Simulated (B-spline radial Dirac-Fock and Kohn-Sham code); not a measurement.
# Electron momentum distribution of Th⁸⁴⁺: Compton profiles

System: thorium as Th⁸⁴⁺, configuration [He] 2s2 2p2.

Input of the calculation (task.json; shells as n, l, electrons):

```json
{"items": [{
  "Z": 90,
  "q": 84,
  "cfg": [[1, 0, 2], [2, 0, 2], [2, 1, 2]],
  "A": 232,
  "rrms": 5.7848,
  "do": ["scatter"],
  "s": [0.0, 0.07, 0.08, 0.11, 0.13, 0.17, 0.21, 0.26, 0.33, 0.41, 0.52, 0.65, 0.81, 1.02, 1.28, 1.6, 2.01, 2.52, 3.16, 3.96, 4.96, 6.22, 7.8],
  "pz": [0, 0.1, 0.14, 0.21, 0.29, 0.42, 0.61, 0.87, 1.2, 1.8, 2.6, 3.7, 5.3, 7.5, 11.0, 16.0, 22.0, 32.0, 46.0, 65.0, 94.0],
  "hv_scatter": [1000, 2000, 10000, 17479.3, 20000, 30000, 200000, 1000000]
}]}
```

Run with: `python xray_run.py task.json out`

Calculated with a radial finite-basis atomic code, using the impulse approximation on configuration-average Dirac-Fock orbitals. pz is in atomic units of momentum; subshell profiles are per electron, for a selection of subshells; open shells are spread over both j values by their weights.

```csv
pz,J total,J 2s1/2,J 2p1/2,J 2p3/2
0,0.09659,0.0265,0.0128,0.0149
1.2,0.09636,0.0264,0.0128,0.0149
1.8,0.09608,0.0262,0.0128,0.0149
2.6,0.09552,0.0259,0.0128,0.0149
3.7,0.09444,0.0254,0.0128,0.0149
5.3,0.09225,0.0244,0.0127,0.0149
7.5,0.08818,0.0225,0.0127,0.0148
11,0.07975,0.0187,0.0125,0.0145
16,0.06565,0.0128,0.0119,0.0134
22,0.04932,0.00701,0.0105,0.0112
32,0.02976,0.00205,0.00731,0.00686
46,0.01647,0.000715,0.00361,0.00273
65,0.008980,0.000659,0.00124,0.000705
94,0.004037,0.000390,0.000281,0.000108
```

J(0) = 0.09659. The 2s1/2 subshell gives the largest part, 55 %.

Mean momentum ⟨p⟩ by subshell (a.u.): 1s1/2 107, 2s1/2 39.5, 2p1/2 51.0, 2p3/2 41.9.
